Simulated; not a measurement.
Reaction (formal exchange of groups at a Ge–Cl bond): `[OH][Ge]([OH])([Cl])[Cl]` + CH₄ → `[CH3][Ge]([OH])([OH])[Cl]` + HCl

Isolated molecules relaxed with PBE0-D4/def2-TZVP; ΔE leaves out vibrations. CCSD(T)/CBS adds triple-zeta CCSD(T) − MP2 to the extrapolated MP2 energy (def2 sets, frozen cores). This one scheme is used for every species. DFT in def2-TZVPP. For Ge outer-core shells are correlated without core-valence functions, which leaves a few kJ/mol of doubt a bond. Scalar relativity is left out up to krypton. One conformer a species, not always the lowest.

`[OH][Ge]([OH])([Cl])[Cl]`:

```xyz
7

O     1.244   -0.636   -0.520
Ge   -0.165    0.287   -0.039
O    -0.451   -0.039    1.649
Cl    0.117    2.376   -0.228
Cl   -1.814   -0.280   -1.267
H     1.312   -0.757   -1.471
H    -0.243   -0.951    1.876
```

CH₄:

Z-matrix (Å, degrees):
```
C
H 1 1.090
H 1 1.090 2 109.5
H 1 1.090 2 109.5 3 -120.0
H 1 1.090 2 109.5 3 120.0
```

`[CH3][Ge]([OH])([OH])[Cl]`:

Z-matrix (Å, degrees):
```
C
Ge 1 1.920
H 1 1.089 2 109.8
H 1 1.090 2 109.4 3 -120.3
H 1 1.090 2 108.9 3 120.0
O 2 1.758 1 108.2 3 175.1
O 2 1.767 1 114.1 3 -64.2
Cl 2 2.164 1 111.5 3 54.6
H 6 0.961 2 112.8 1 168.5
H 7 0.960 2 112.1 1 117.7
```

HCl:

```xyz
2

Cl   -0.279   -0.391   -0.422
H     0.279    0.391    0.422
```

```csv
level,ΔE (kJ/mol)
r2SCAN,72.9
SCS-MP2/def2-TZVPP,68.0
```

Task: What does CCSD(T)/CBS give? (Best estimate.)

Result: Computed: +62.7 kJ/mol. The listed levels differ from it by 10.2, 5.3 kJ/mol.

Task: What do rigid-rotor, harmonic-oscillator terms from PBE0-D4/def2-TZVP frequencies (298.15 K, 1 bar) make of the CCSD(T)/CBS value? (Best estimate.)

Result: Computed: ΔZPE = -6.8 kJ/mol, ΔH = +56.5 kJ/mol, ΔS = 9 J/(mol·K), ΔG = +53.9 kJ/mol.

Largest T1 diagnostic among the species: 0.011.

At CCSD(T), def2-SVP lies +11.0 kJ/mol from the extrapolated value and def2-TZVPP +1.7 kJ/mol. Leaving LDA and LC-ωPBE aside and taking each functional with its dispersion term where it has one, the values, not all of them listed here, spread over 9.5 kJ/mol, from PBE-D4 to B97M-V. LDA lies −6.8 kJ/mol from PBE without D4. In def2-TZVPP, CCSD(T) changes the Hartree–Fock value by −14.6 kJ/mol (the triples alone add +0.2 kJ/mol) and MP2 changes it by −12.2 kJ/mol.

CCSD(T)/CBS has its own doubt, a few kJ/mol and more with outer-core shells, so smaller differences from it don't rank the levels.

Wall-clock times of runs on species here (2 to 10 atoms): PBE-D4/def2-TZVPP single point (4 runs), 0.25 to 2.9 s each; PBE0-D4/def2-TZVPP single point (4 runs), 0.2 to 5.5 s each; CCSD(T)/def2-SVP single point (4 runs), 0.1 to 11 s each; B97M-V/def2-TZVPP single point (4 runs), 0.7 to 11 s each; PBE0-D4/def2-TZVP vibrational analysis (4 runs), 1.5 s to 3.1 min each; CCSD(T)/def2-TZVPP single point (4 runs), 0.25 s to 5.1 min each. They ran on 2 to 4 threads of Arm Neoverse V1 (where recorded). Some hosts were shared, so the times are rough. The program was a development build.
